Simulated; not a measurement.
Consider the formal exchange of groups at a B–C bond: `BCBCC#C` + `CC` → `C#CCBCC` + `BC`.

Computed with an electronic-structure code on PBE0-D4/def2-TZVP structures; ΔE is electronic, products minus reactants. CBS: MP2 limit from def2 TZ/QZ plus the TZ coupled-cluster correction, frozen cores. This one scheme is used for every species. DFT in def2-TZVPP. B3LYP here is the variant with VWN-RPA as its local correlation; programs differ in this. Each species was taken in one conformer, which may not be the lowest.

```json
{"level": "PBE-D4", "ΔE (kJ/mol)": "56.4", "difference from CCSD(T)/CBS": "37.7"}
{"level": "r2SCAN-D4", "ΔE (kJ/mol)": "43.8", "difference from CCSD(T)/CBS": "25.1"}
{"level": "PBE0-D4", "ΔE (kJ/mol)": "43.1", "difference from CCSD(T)/CBS": "24.4"}
{"level": "B3LYP-D4", "ΔE (kJ/mol)": "15.1", "difference from CCSD(T)/CBS": "-3.6"}
{"level": "B2PLYP", "ΔE (kJ/mol)": "13.2", "difference from CCSD(T)/CBS": "-5.5"}
{"level": "r2SCAN", "ΔE (kJ/mol)": "43.5", "difference from CCSD(T)/CBS": "24.8"}
{"level": "PBE0", "ΔE (kJ/mol)": "40.5", "difference from CCSD(T)/CBS": "21.8"}
{"level": "B3LYP", "ΔE (kJ/mol)": "9.0", "difference from CCSD(T)/CBS": "-9.7"}
{"level": "HF/def2-TZVPP", "ΔE (kJ/mol)": "-56.7", "difference from CCSD(T)/CBS": "-75.4"}
{"level": "CCSD/def2-TZVPP", "ΔE (kJ/mol)": "4.8", "difference from CCSD(T)/CBS": "-13.9"}
{"level": "CCSD(T)/def2-TZVPP", "ΔE (kJ/mol)": "19.8", "difference from CCSD(T)/CBS": "1.1"}
{"level": "HF/def2-QZVPP", "ΔE (kJ/mol)": "-56.3", "difference from CCSD(T)/CBS": "-75.0"}
{"level": "SCS-MP2/def2-QZVPP", "ΔE (kJ/mol)": "7.7", "difference from CCSD(T)/CBS": "-11.0"}
{"level": "HF/CBS(def2)", "ΔE (kJ/mol)": "-56.3", "difference from CCSD(T)/CBS": "-75.0"}
{"level": "MP2/CBS(def2)", "ΔE (kJ/mol)": "25.5", "difference from CCSD(T)/CBS": "6.8"}
{"level": "CCSD/CBS(def2)", "ΔE (kJ/mol)": "3.7", "difference from CCSD(T)/CBS": "-15.0"}
{"level": "CCSD(T)/CBS", "ΔE (kJ/mol)": "18.7", "difference from CCSD(T)/CBS": "0"}
```

Largest T1 diagnostic among the species: 0.016.

From PBE to PBE0 (25 % exact exchange), in def2-TZVPP and without D4, ΔE moves by −12.5 kJ/mol. The D4 term adds +6.1 kJ/mol with B3LYP and +2.5 kJ/mol with PBE0; it sums over pairs of atoms, weighted by their polarisabilities, and B3LYP, whose exchange is more repulsive, gets the larger term.

CCSD(T)/CBS has its own doubt, a few kJ/mol and more with outer-core shells, so smaller differences from it don't rank the levels.

Wall times of runs on species here (7 to 15 atoms): PBE0-D4/def2-TZVPP single point (4 runs), 0.65 to 16 s each on 2 to 4 threads; r2SCAN-D4/def2-TZVPP single point (4 runs), 1.1 to 16 s each on 2 to 4 threads; B3LYP-D4/def2-TZVPP single point (4 runs), 0.9 to 26 s each on 2 to 4 threads; PBE0-D4/def2-TZVP relaxation (4 runs), 2.7 s to 3.4 min each on 2 to 4 threads; MP2/def2-QZVPP single point (2 runs), 38 to 96 s each on 4 threads; CCSD(T)/def2-TZVPP single point (4 runs), 6 s to 20 min each on 2 to 4 threads. They ran on Arm Neoverse V1 or Intel Xeon at 2.5 GHz (where recorded). Some hosts were shared with other jobs. The program was a development build.
